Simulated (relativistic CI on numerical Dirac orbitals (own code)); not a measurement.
# Electric-dipole transitions in Ds⁶⁵⁺

Method of calculation: Dirac-Coulomb-Breit CI, KLI orbitals optimised for each configuration, a model potential for QED, unscaled Slater integrals (own radial code, finite nucleus).

Configuration list (outside the closed core [Ar] 3d10): 4s2 4p6 4d9, 4s2 4p6 4d8 4f, 4s2 4p5 4d10, 4s2 4p5 4d9 4f, 4s 4p6 4d10, 4s 4p6 4d9 4f, 4s2 4p6 4d8 5s, 4s2 4p6 4d7 4f 5s, 4s2 4p6 4d8 5p, 4s2 4p5 4d9 5s, 4s2 4p6 4d8 5f, 4s2 4p6 4d7 5s 5p, 4p6 4d10 4f, 4s2 4p5 4d9 5d, 4s2 4p6 4d8 6p, 4p6 4d10 5p, 4p6 4d9 4f2, 4p6 4d8 4f3, 4p5 4d10 4f2, 4p5 4d9 4f3, 4p6 4d8 4f2 5s, 4s2 4p6 4d7 5s2, 4s2 4p6 4d6 4f 5s2, 4s2 4p5 4d7 4f 5s2, 4s 4p6 4d7 4f 5s2, 4p6 4d10 5s, 4p5 4d10 4f 5s. Double excitations out of closed p, d and f shells are left out; levels of such configurations are missing from the list, as are those of other unlisted configurations, and high levels can miss mixing partners. These lack a partner that the ground configuration has and come out too high: 4s2 4p6 4d8 5p, 4s2 4p5 4d9 5s, 4s2 4p6 4d8 5f, 4s2 4p5 4d9 5d, 4s2 4p6 4d8 6p.

```csv
λ vac (Å),Lower,Upper,A (s⁻¹),log gf,S velocity/length
7.3667,4s2 4p6 4d9 2D_5/2 [1],4s2 4p5 4d9 5s 2F°_7/2 [282],1.74e+13,0.05,0.93
7.4698,4s2 4p6 4d9 2D_5/2 [1],4s2 4p6 4d8 5p 2P°_3/2 [272],2.53e+13,-0.07,0.98
7.4897,4s2 4p6 4d9 2D_5/2 [1],4s2 4p6 4d8 5p 2F°_7/2 [266],1.61e+13,0.04,0.98
7.4953,4s2 4p6 4d9 2D_5/2 [1],4s2 4p6 4d8 5p 2D°_5/2 [265],2.52e+13,0.10,0.98
8.4466,4s2 4p6 4d9 2D_5/2 [1],4s2 4p6 4d8 5p 2F°_7/2 [184],1.88e+13,0.21,0.93
8.4714,4s2 4p6 4d9 2D_5/2 [1],4s2 4p6 4d8 5p 2D°_5/2 [181],1.25e+13,-0.09,0.92
8.4734,4s2 4p6 4d9 2D_3/2 [2],4s2 4p6 4d8 5p 2D°_3/2 [218],2.94e+13,0.10,0.92
10.909,4s2 4p6 4d9 2D_3/2 [2],4s2 4p5 4d10 2P°_1/2 [164],5.66e+13,0.31,0.98
10.922,4s2 4p6 4d8 4f 2K°_15/2 [54],4s2 4p5 4d9 4f 2I_13/2 [288],3.22e+13,0.91,0.91
10.933,4s2 4p6 4d8 4f 2K°_13/2 [37],4s2 4p5 4d9 4f 2I_11/2 [252],3.27e+13,0.85,0.92
21.642,4s2 4p6 4d9 2D_5/2 [1],4s2 4p6 4d8 4f 2P°_3/2 [69],1.59e+13,0.65,0.78
21.957,4s2 4p6 4d9 2D_5/2 [1],4s2 4p6 4d8 4f 2D°_5/2 [60],1.14e+13,0.70,0.70
21.976,4s2 4p6 4d9 2D_5/2 [1],4s2 4p6 4d8 4f 2F°_7/2 [59],1.21e+13,0.85,0.78
22.053,4s2 4p6 4d9 2D_3/2 [2],4s2 4p6 4d8 4f 2F°_5/2 [83],1.16e+13,0.70,0.78
22.377,4s2 4p6 4d9 2D_3/2 [2],4s2 4p6 4d8 4f 2D°_3/2 [79],7.11e+12,0.33,0.69
24.523,4s2 4p6 4d8 4f 2F°_5/2 [3],4s2 4p5 4d9 4f 4D_3/2 [97],2.84e+12,0.01,0.86
24.665,4s2 4p6 4d8 4f 2H°_11/2 [20],4s2 4p5 4d9 4f 2G_9/2 [120],3.08e+12,0.45,0.87
24.680,4s2 4p6 4d8 4f 4I°_15/2 [15],4s2 4p5 4d9 4f 4H_13/2 [116],5.50e+12,0.85,0.86
24.705,4s2 4p6 4d8 4f 2I°_13/2 [6],4s2 4p5 4d9 4f 2H_11/2 [100],5.70e+12,0.80,0.86
24.744,4s2 4p6 4d8 4f 4F°_7/2 [5],4s2 4p5 4d9 4f 4F_5/2 [96],3.21e+12,0.25,0.87
24.758,4s2 4p6 4d8 4f 4H°_13/2 [18],4s2 4p5 4d9 4f 4G_11/2 [118],4.16e+12,0.66,0.86
24.826,4s2 4p6 4d8 4f 4H°_11/2 [9],4s2 4p5 4d9 4f 4G_9/2 [101],4.96e+12,0.66,0.86
24.828,4s2 4p6 4d8 4f 2H°_9/2 [12],4s2 4p5 4d9 4f 2G_7/2 [104],3.02e+12,0.35,0.87
24.915,4s2 4p6 4d8 4f 4G°_9/2 [7],4s2 4p5 4d9 4f 2G_7/2 [98],4.36e+12,0.51,0.87
26.091,4s2 4p6 4d8 4f 2H°_9/2 [12],4s2 4p5 4d9 4f 2H_9/2 [95],1.99e+12,0.31,0.93
26.315,4s2 4p6 4d8 4f 2I°_13/2 [6],4s2 4p5 4d9 4f 2I_13/2 [87],1.27e+12,0.27,0.96
27.280,4s2 4p6 4d9 2D_3/2 [2],4s2 4p6 4d8 4f 2D°_3/2 [71],2.50e+12,0.05,0.64
27.724,4s2 4p6 4d9 2D_3/2 [2],4s2 4p6 4d8 4f 2F°_5/2 [70],1.77e+12,0.09,0.74
27.779,4s2 4p6 4d9 2D_5/2 [1],4s2 4p6 4d8 4f 2F°_7/2 [28],1.68e+12,0.19,0.73
27.797,4s2 4p6 4d9 2D_5/2 [1],4s2 4p6 4d8 4f 2F°_5/2 [27],1.68e+12,0.07,0.64
```

Terms are leading LS components. Brackets give the number of a level in order of energy, since labels repeat. The list gives strong lines, with weight on those to low levels, among the lowest 400 of 8065 levels, so that lines to higher ones, which can be the strongest, are missing. Levels whose partners in the same complex of configurations lie outside the list can be far off, and so can their lines. Rates are taken at the computed energies, electric ones in the length gauge. A velocity-to-length ratio far from 1 marks an uncertain rate.

At this charge energies of transitions that change n are usually good to better than 1 %, and those within a shell (Δn = 0) to a few per cent.

LS names give the leading component of a level, which can be under half, so a name can repeat, a term be missing and a line seem to break the LS rules.

The run behind this needed 11 s of wall time on one thread of Arm Neoverse V1. The host was shared with other jobs, which can slow a run.
